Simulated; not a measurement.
F₂HInO (`[OH][In]([F])[F]`). The species carries charge 0 and has multiplicity 1. In takes the def2 core potential.

Cartesian coordinates in Å:
```
O -0.050 0.835 -1.277
In 0.069 -0.423 0.215
F 0.488 -2.286 -0.003
F -0.237 0.153 2.036
H -0.269 1.720 -0.971
```

Question: What are the harmonic wavenumbers in cm⁻¹ at PBE0-D4/def2-TZVP (finite differences of forces, unscaled)? (An estimate is asked.)

Answer: Computed: 108, 129, 143, 300, 596, 617, 645, 873, 3870.

Question: Is this a minimum?

Answer: Yes, all 9 modes are real.

Question: Give the ideal-gas thermochemistry at 298.15 K and 1 bar (rigid rotor, harmonic oscillator; point group Cs, symmetry number 1).

Answer: Zero-point energy 43.6 kJ/mol; H(298) − E = 61.3 kJ/mol; entropy 331.8 J/(mol·K), of which translation 172.9, rotation 109.3, vibration 49.6; G(298) − E = -37.6 kJ/mol.

Question: Rotational constants (cm⁻¹)?

Answer: 0.1679, 0.1562, 0.08091.

Wall times of runs on this molecule (5 atoms): PBE0-D4/def2-TZVP relaxation, 9.5 s; PBE0-D4/def2-TZVP vibrational analysis, 32 s. They ran on 4 threads of Arm Neoverse V1. The hosts were shared, so the times are rough. The program was a development build.
